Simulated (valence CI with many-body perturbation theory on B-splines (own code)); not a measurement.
Ds LXXIX: E2, M1 decay

Level of theory: valence CI with perturbative core correlation (CI+MBPT): four valence electrons over a frozen Dirac-Fock core [Ar] 3d10, radial functions for each j: 11 s, 11 p, 10 d, 8 f, 5 g, 2 h, with the one-electron correlation potential Σ1, the two-electron term Σ2, the three-electron term Σ3, Breit, model QED; selected CI, second order for the rest, scaled by the run's own slope (own B-spline code, finite nucleus).

No measured spectrum was set against this ion. As an estimate, large intervals hold to a few tenths of a per cent, small ones and those within an open d or f shell to about a per cent. Among the levels kept, up to 590 cm⁻¹ of a level comes from second order outside the variational space, and about a tenth of that is noise between levels of different J, which matters for small intervals.

Lines 1 to 22 of 22 in falling wavelength, among levels below 23214 × 10³ cm⁻¹, chosen from the decays that carry over 1 % of a level's rate. Wavelengths and rates use the calculated energies. Electric multipoles are in the length gauge with retardation, E1 and E2 with the static RPA response of the core. M1 uses the relativistic operator with retardation. S is in atomic units (e²a₀⁴ for E2 and M2, e²a₀⁶ for E3), for M1 in squared Bohr magnetons. Weak lines are less certain than strong ones. Lines between different terms over intervals too small for the method are left out, as are lines whose strength nearly cancels.

Levels are named by their leading jj configuration (3d3/2^4 stands for four electrons in 3d with j = 3/2), which in mixed levels can hold well under half, so a name can repeat and another be missing. Letters in brackets count levels of one name in rising energy.

```
λ vac (nm)                           Upper                   Lower  Type   A (s⁻¹)  S (a.u.)
     1.517  (4s 4p1/2 4p3/2 4d5/2) J=4 [a]  (4s 4p1/2^2 4d5/2) J=3    M1  2.62e+09  3.05e+00
     1.484      (4s 4p1/2 4p3/2 4d5/2) J=5  (4s 4p1/2^2 4d5/2) J=3    E2  7.57e+08  5.35e-03
     1.475          (4s^2 4p3/2 4d5/2) J=4  (4s^2 4p1/2 4d5/2) J=3    M1  2.52e+09  2.70e+00
     1.475          (4s^2 4p3/2 4d5/2) J=4  (4s^2 4p1/2 4d5/2) J=3    E2  3.36e+08  1.88e-03
     1.471          (4s^2 4p3/2 4d5/2) J=4  (4s^2 4p1/2 4d5/2) J=2    E2  6.18e+08  3.42e-03
     1.459          (4s^2 4p1/2 4p3/2) J=1      (4s^2 4p1/2^2) J=0    M1  3.31e+09  1.14e+00
     1.447              (4s^2 4p3/2^2) J=2  (4s^2 4p1/2 4p3/2) J=2    M1  2.51e+09  1.41e+00
     1.447              (4s^2 4p3/2^2) J=2  (4s^2 4p1/2 4p3/2) J=2    E2  1.53e+09  4.34e-03
     1.447          (4s^2 4p1/2 4p3/2) J=2      (4s^2 4p1/2^2) J=0    E2  8.33e+08  2.36e-03
     1.436              (4s^2 4p3/2^2) J=2  (4s^2 4p1/2 4p3/2) J=1    M1  2.53e+09  1.39e+00
     1.436              (4s^2 4p3/2^2) J=2  (4s^2 4p1/2 4p3/2) J=1    E2  7.03e+08  1.92e-03
     1.422              (4s^2 4p3/2^2) J=0  (4s^2 4p1/2 4p3/2) J=2    E2  2.26e+09  1.17e-03
     1.411              (4s^2 4p3/2^2) J=0  (4s^2 4p1/2 4p3/2) J=1    M1  5.30e+09  5.52e-01
    0.9305      (4s 4p1/2 4d3/2 4d5/2) J=5  (4s^2 4p1/2 4d5/2) J=3    E2  5.13e+09  3.51e-03
    0.9241      (4s 4p1/2 4p3/2 4d3/2) J=4  (4s^2 4p1/2 4p3/2) J=2    E2  7.01e+09  3.80e-03
    0.9176          (4s 4p1/2^2 4d3/2) J=2      (4s^2 4p1/2^2) J=0    E2  8.20e+09  2.38e-03
    0.9161           (4p1/2^2 4d3/2^2) J=2  (4s 4p1/2^2 4d3/2) J=2    E2  1.66e+10  4.79e-03
    0.9110           (4p1/2^2 4d3/2^2) J=2  (4s 4p1/2^2 4d3/2) J=1    E2  7.75e+09  2.17e-03
    0.9047           (4p1/2^2 4d3/2^2) J=0  (4s 4p1/2^2 4d3/2) J=2    E2  2.54e+10  1.38e-03
    0.8119          (4s 4p1/2^2 4d5/2) J=2      (4s^2 4p1/2^2) J=0    E2  2.31e+10  3.63e-03
    0.7637          (4s^2 4p1/2 4f5/2) J=2      (4s^2 4p1/2^2) J=0    E2  2.58e+10  2.99e-03
    0.7619      (4s 4p1/2 4p3/2 4f5/2) J=0  (4s 4p1/2^2 4p3/2) J=2    E2  2.16e+10  4.96e-04
```

Cost: the run behind this took 2.2 min of wall time on one thread of Arm Neoverse V2. The host was shared, so the time is rough.
